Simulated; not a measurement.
Reactions of `[SiH3][SiH2][SiH2][GeH2][SiH2][SiH3]`.

Isolated molecules relaxed with PBE0-D4/def2-TZVP; ΔE leaves out vibrations. CCSD(T)/CBS is the MP2 limit (def2-TZVPP, def2-QZVPP) plus CCSD(T) − MP2 in def2-TZVPP, frozen cores. This one scheme is used for every species, atoms too. Functionals use def2-TZVPP. No spin–orbit coupling; open shells (•) take unrestricted orbitals. Spin–orbit coupling would lower the free atoms: a little for Si; clearly for Ge. Elements past krypton have def2 core potentials. Bonds to Ge, Sb are less sure, by a few kJ/mol each and by 10 to 20 or more in all where they break to atoms, as the def2 sets lack core-valence functions. Scalar relativity is left out up to krypton. One conformer a species, not always the lowest.

```json
{"reaction": "`[SiH3][SiH2][SiH2][GeH2][SiH2][SiH3]` + `[SiH3][GeH2][SiH3]` → `[SiH3][SiH2][SiH2][SiH2][GeH2][SiH3]` + `[SiH3][SiH2][GeH3]`", "ωB97M-V (eV)": "0.16"}
{"reaction": "`[SiH3][SiH2][SiH2][GeH2][SiH2][SiH3]` + disilane → `[SiH3][SiH2][GeH2][SiH2][SiH3]` + trisilane", "ωB97M-V (eV)": "0.03"}
{"reaction": "`[SiH3][SiH2][SiH2][GeH2][SiH2][SiH3]` + `[OH][SbH2]` → `[SiH3][O][SbH2]` + `[SiH3][SiH2][GeH2][SiH2][SiH3]`", "ωB97M-V (eV)": "-0.94"}
{"reaction": "`[SiH3][SiH2][SiH2][GeH2][SiH2][SiH3]` + `N[SiH2]F` → `F[SiH2]N[SiH2][SiH3]` + `[SiH3][SiH2][SiH2][GeH3]`", "ωB97M-V (eV)": "-0.16"}
{"reaction": "`[SiH3][SiH2][SiH2][GeH2][SiH2][SiH3]` + `OC(F)(F)F` → `FC(F)(F)O[SiH3]` + `[SiH3][SiH2][GeH2][SiH2][SiH3]`", "ωB97M-V (eV)": "-0.79"}
{"reaction": "`[SiH3][SiH2][SiH2][GeH2][SiH2][SiH3]` + `[OH][GeH]` → `[SiH3][O][GeH]` + `[SiH3][SiH2][GeH2][SiH2][SiH3]`", "ωB97M-V (eV)": "-0.86"}
{"reaction": "`[SiH3][SiH2][SiH2][GeH2][SiH2][SiH3]` + `[GeH3][SiH2][GeH3]` → `[SiH3][SiH2][GeH2][GeH2][SiH2][GeH3]` + trisilane", "ωB97M-V (eV)": "-0.16"}
{"reaction": "`[SiH3][SiH2][SiH2][GeH2][SiH2][SiH3]` → Ge• + 14 H• + 5 Si•", "ωB97M-V (eV)": "59.04"}
{"reaction": "`[SiH3][SiH2][SiH2][GeH2][SiH2][SiH3]` + H₂ → `[SiH3][SiH2][SiH2][GeH3]` + disilane", "ωB97M-V (eV)": "0.10"}
{"reaction": "`[SiH3][SiH2][SiH2][GeH2][SiH2][SiH3]` + SiH₄ → `[SiH3][SiH2][SiH2][SiH3]` + `[SiH3][SiH2][GeH3]`", "ωB97M-V (eV)": "0.29"}
```

Task: Give the CCSD(T)/CBS values in the same order. (Best estimate.)

Result: The calculation gave: 0.15, 0.03, -0.91, -0.12, -0.76, -0.83, -0.16, 59.43, 0.16, 0.29 eV.

Largest T1 diagnostic: 0.016, for `[OH][GeH]`.

Wall-clock times of runs on species here (2 to 20 atoms): CCSD(T)/def2-QZVPP single point (3 runs), 0.15 to 12 s each on 2 threads, plus one NVIDIA H100 GPU for one of the runs; B97M-V/def2-TZVPP single point (20 runs), 0.15 to 11 s each on 2 to 8 threads, plus one NVIDIA H100 GPU for 4 of the runs; PBE0-D4/def2-TZVP relaxation (21 runs), 0.15 to 95 s each on 2 to 8 threads, plus one NVIDIA H100 GPU for 4 of the runs; PBE0-D4/def2-TZVP vibrational analysis (16 runs), 0.15 s to 3.4 min each on 2 to 8 threads. They ran on various AMD EPYC, Arm Neoverse and Intel Xeon processors (where recorded). Some hosts and some GPUs were shared with other jobs. The program was a development build.
